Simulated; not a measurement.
Species: Cm78+. Configuration: [Ar] (the NIST ground configuration).

All-electron calculation, scalar-relativistic Kohn-Sham, LDA (Slater exchange, VWN5 correlation), spin-polarised, spherical densities, finite nucleus; Fermi nuclear charge, rms radius 5.8153 fm. Program: a radial shooting solver on a logarithmic mesh with Libxc functionals.

Energy parts (Ry):
| part | energy |
|---|---|
| total | -47015.4056 |
| kinetic | 58847.2238 |
| electron-nucleus | -109529.4989 |
| Hartree | 4138.2550 |
| exchange-correlation | -471.3855 |

Orbitals (lengths in bohr, moments of r in powers of bohr; r(max) is where P^2 peaks):
| orbital | occ. | eigenvalue (Ry) | <1/r> | <r> | r(max) |
|---|---|---|---|---|---|
| 1s | 2 | -9966.725 | 132.5 | 0.01281 | 0.007517 |
| 2s | 2 | -2298.386 | 31.50 | 0.05337 | 0.04508 |
| 2p | 6 | -1973.853 | 25.70 | 0.05017 | 0.03891 |
| 3s | 2 | -901.8774 | 12.29 | 0.1315 | 0.1240 |
| 3p | 6 | -809.3048 | 10.67 | 0.1340 | 0.1262 |

The highest occupied level is 3p at -11011.2 eV. The electron density at the nucleus is 9.557e+06 e/bohr^3 (large components only).

Timing: the calculation behind this needed 0.1 s on one thread (processor not recorded).
